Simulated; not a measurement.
Reactions of CH$_{5}$ClOSi, SMILES `O[SiH2]CCl`.

Calculated with an electronic-structure code (gas phase, PBE0-D4/def2-TZVP geometries, no zero-point term in ΔE). CCSD(T)/CBS adds triple-zeta CCSD(T) − MP2 to the extrapolated MP2 energy (def2 sets, frozen cores). This one scheme is used for every species. def2 core potentials past Kr. For Sn outer-core shells are correlated without core-valence functions, which leaves a few kJ/mol of doubt a bond. Each species was taken in one conformer, which may not be the lowest.

(1) Order these by ΔE at CCSD(T)/CBS, lowest first. (Best estimate.)
A. `O[SiH2]CCl` + `[CH3][SnH2][CH2]Cl` → `[CH3][SnH2][SiH2]O` + `ClCCCl`
B. `O[SiH2]CCl` + `[OH][AlH2]` → `O[SiH2][O][AlH2]` + `CCl`
C. `O[SiH2]CCl` → `CCl` + `O[SiH]`
D. `O[SiH2]CCl` + `OCS` → `O[SiH2]OCS` + `CCl`

Largest T1 diagnostic: 0.016, for `O[SiH]`.

Results:

(1) B (-133.7 kJ/mol), D (-124.7 kJ/mol), A (-8.0 kJ/mol), C (+184.4 kJ/mol).

Wall times of runs on species here: PBE0-D4/def2-TZVP vibrational analysis (6 runs), 6 s to 2.3 min each. They ran on 2 to 4 threads of various Arm Neoverse and Intel Xeon processors (where recorded). Some shared hosts; development build.
